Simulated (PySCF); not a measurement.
Several molecules and their computed UV-vis stick spectra, shuffled. Computed with PySCF 2.14.0, density-fitted response routines, TDDFT CAM-B3LYP/def2-SVPD, vertical, gas phase, core orbitals frozen in the response. Geometries: GFN2-xTB; one conformer of each isolated species. Triplets are in the Tamm–Dancoff approximation.

A. `O1[C@H](F)CC[C@@H]1O[SiH3]`
B. `FC([SiH2][SiH2]N)(F)C#N`
C. `ClC(Cl)[C@H]1OC[SiH2]1`
D. `F[Si@@]1([SiH3])C=CC[C@@H]1Cl`
E. `O=C[Si@H](OC)[C@H](F)C`

Lowest singlet levels (six at most, fewer where fewer were computed) with oscillator strengths:

1. 205 nm (f 0.003); 195 nm (f 0.132); 187 nm (f 0.050); 181 nm (f 0.011); 176 nm (f 0.006); 175 nm (f 0.018); T1 4.28 eV
2. 190 nm (f 0.002); 181 nm (f 0.012); 178 nm (f 0.016); 178 nm (f 0.003); 173 nm (f 0.015); 172 nm (f 0.093); T1 6.26 eV
3. 218 nm (f 0.002); 185 nm (f 0.012); 182 nm (f 0.003); 177 nm (f 0.076); 171 nm (f 0.031); 168 nm (f 0.041); T1 5.33 eV
4. 163 nm (f 0.006); 153 nm (f 0.013); 148 nm (f 0.060); 144 nm (f 0.004); 141 nm (f 0.033); 140 nm (f 0.015); T1 7.24 eV
5. 392 nm (f 0.001); 204 nm (f 0.019); 194 nm (f 0.019); 178 nm (f 0.011); 177 nm (f 0.006); 173 nm (f 0.004); T1 2.48 eV

Question: Which spectrum belongs to which structure?

Answer: 1 = D, 2 = C, 3 = B, 4 = A, 5 = E.
- A: S1 at 7.61 eV, HOMO→LUMO (52%), HOMO→LUMO+1 (27%), HOMO→LUMO+2 (13%); Löwdin shares by element: HOMO oxygen 44% or more, silicon 14%, hydrogen 11% or more, carbon 9% or more (atoms not listed hold the other 22%); LUMO carbon 18% or more, silicon 14%, oxygen 8% or more (atoms not listed hold the other 60%); HOMO -9.80 and LUMO 1.11 eV.
- B: S1 at 5.70 eV, HOMO→LUMO (92%); Löwdin shares by element: HOMO nitrogen 53% or more, silicon 22%, hydrogen 10% or more; LUMO silicon 46%, hydrogen 7% or more, nitrogen 7% or more (atoms not listed hold the other 40%); HOMO -9.31 and LUMO -0.25 eV.
- C: S1 at 6.53 eV, HOMO→LUMO (86%); Löwdin shares by element: HOMO oxygen 53%, carbon 24% (atoms not listed hold the other 23%); LUMO silicon 41%, hydrogen 22% or more, carbon 10% or more (atoms not listed hold the other 28%); HOMO -9.26 and LUMO 0.40 eV.
- D: S1 at 6.05 eV, HOMO→LUMO (69%), HOMO-1→LUMO (18%); Löwdin shares by element: HOMO carbon 42% or more, chlorine 28% (atoms not listed hold the other 29%); LUMO carbon 40% or more, silicon 30% (atoms not listed hold the other 30%); HOMO -9.16 and LUMO 0.08 eV.
- E: S1 at 3.17 eV, HOMO→LUMO (94%); Löwdin shares by element: HOMO oxygen 47% or more, carbon 21% or more, silicon 11%, hydrogen 10% or more; LUMO carbon 40% or more, oxygen 33% or more, silicon 12%, hydrogen 6% or more; HOMO -8.53 and LUMO -0.55 eV.

Without π bonds the low states are Rydberg-like; a valence basis with one diffuse set may place them up to an eV too high.

Timing: 5 timed runs behind this (TDDFT CAM-B3LYP/def2-SVPD; inputs of 13 to 17 atoms) took 66 s to 2.1 min of wall time each (median 89 s), on one thread of various Arm Neoverse processors. The hosts were shared, so the times are rough.
